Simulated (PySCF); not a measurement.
## Polarisability and C₆ of Rn³⁺ (radon, charge +3)

[Xe] 4f14 5d10 6s2 6p3, high-spin 4S determinant. Computed with PySCF 2.14 in aug-cc-pV5Z-PP with ECP60MDF, with scalar relativity through the core potential. Coupled (time-dependent) response in atomic units; α is the mean over directions.

| method | mean α (bohr³) | C₆ (like pair) | S(−4) |
| --- | --- | --- | --- |
| UHF | 11.14 | 79.81 | 19.43 |

S(−4) is the Cauchy moment in α(ω) = α(0) + S(−4) ω² + …

α(iu) at UHF:

```tsv
u (hartree)	α(iu) (bohr³)
0	11.14
0.0500	11.09
0.100	10.95
0.200	10.42
0.300	9.657
0.500	7.901
0.750	5.976
1.00	4.595
1.50	2.978
2.00	2.130
3.00	1.284
5.00	0.6230
```

For an ion, C₆ is the dispersion term alone; charge-induced terms of lower order in 1/R come first.

Energies and moments cover only the electrons outside the core potential. Spin-orbit coupling, which splits the p, d and f shells strongly at this Z, is absent. Spin-orbit coupling is strong in this species (close to jj coupling), so the high-spin LS determinant is a model state, not a physical level.
